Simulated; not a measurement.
The numbers below are computed, except where a source is named.
The table gives one normalised radial function P(r) = r R(r) (large component) of Mt in [Hg] 5f14 6p5 6d7 7s2 7p1 (r in bohr). Level of theory: Dirac Kohn-Sham, PBE, spin-unpolarised, spherical densities, point nucleus; open shells are shared between the two j in proportion to 2j + 1 (a radial shooting solver on a logarithmic mesh with Libxc functionals).

r           P
0.002862   0.0002
0.004005   0.0006
0.00556    0.0014
0.00778    0.0034
0.0108     0.0079
0.01511    0.0180
0.02115    0.0384
0.02936    0.0740
0.04108    0.1276
0.05703    0.1803
0.0798     0.1841
0.1108     0.0748
0.155     -0.1397
0.2152    -0.2620
0.3011    -0.0701
0.418      0.2939
0.585      0.3433
0.812     -0.1008
1.136     -0.6334
1.577     -0.8113
2.207     -0.6385
3.064     -0.3563
4.288     -0.1381
5.952     -0.0368
8.329     -0.0056
11.56     -0.0004
16.18     0.0000

Which n and l does it have? It may be an empty orbital.

Answer. n = 6, l = 2: the number of nodes gives n - l - 1 = 3, the rise at small r points to l (this Dirac orbital starts as r^gamma with gamma = sqrt((l + 1)^2 - (Z/c)^2) = 2.89; the j = 5/2 orbital of l + 1 starts with the same power, but with a smaller coefficient, and then steepens), and the extent must fit the shell. The curve is that of 6d5/2; the two j differ most near the nucleus, where j = l - 1/2 has the larger amplitude, and in heavy atoms j = l - 1/2 is also the more compact. 6d5/2: eigenvalue -8.618 eV, 3 radial nodes at r = 0.126, 0.321, 0.766 bohr, <r> = 1.93 bohr, 90 % of the charge inside 2.94 bohr.

Time and hardware: the calculation behind this took 0.33 s of wall time on one thread (processor not recorded).
